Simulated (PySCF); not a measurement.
triflic acid (CHF3O3S), SMILES C(S(O)(=O)=O)(F)(F)F. Atoms are numbered in the order given.

```xyz
9

O      1.4679    -0.4601    -1.0924
S      0.8001     0.3126     0.1736
O      1.2661    -0.3053     1.4030
O      0.8610     1.7276    -0.1073
C     -0.9756    -0.2346    -0.0688
F     -1.7001     0.2141     0.9443
F     -1.4482     0.2443    -1.2072
F     -1.0165    -1.5648    -0.0927
H      1.7739    -1.3351    -0.7923
```

Coordinates come from a B3LYP-D3(BJ)/def2-SVP optimisation. Other conformers were not sampled.

Calculation: PySCF with M06-2X/def2-TZVP.

ESP charges are fitted to the potential on shells at 1.4 to 2.0 van der Waals radii. Atomic charges (e):

```csv
atom,meta-Löwdin,Mulliken,IAO,Löwdin,ESP fit
O1,-0.67,-0.40,-0.74,-0.16,-0.46
S2,1.95,0.86,2.19,?,0.82
O3,-0.79,-0.43,-0.87,?,-0.41
O4,-0.76,-0.41,-0.85,?,-0.36
C5,0.63,0.43,0.66,?,0.20
F6,-0.25,-0.13,-0.26,0.22,-0.06
F7,-0.24,-0.13,-0.26,0.23,-0.06
F8,-0.26,-0.15,-0.27,0.20,-0.10
H9,0.38,0.37,0.40,0.19,0.43
```

**Question.** Complete the blanks. (An estimate is asked for; the answer gives what the named calculation found.)

**Answer.** 
- S2, Löwdin: 0.64
- O3, Löwdin: -0.27
- O4, Löwdin: -0.24
- C5, Löwdin: -0.81

Computed Mayer and Wiberg (Löwdin basis) orders of the bonds:
```tsv
bond	Mayer	Wiberg
O1–S2	1.09	1.47
S2–O3	1.89	2.40
S2–O4	1.94	2.44
S2–C5	0.84	0.91
C5–F6	1.15	1.84
C5–F7	1.15	1.85
C5–F8	1.12	1.81
O1–H9	0.84	1.02
```
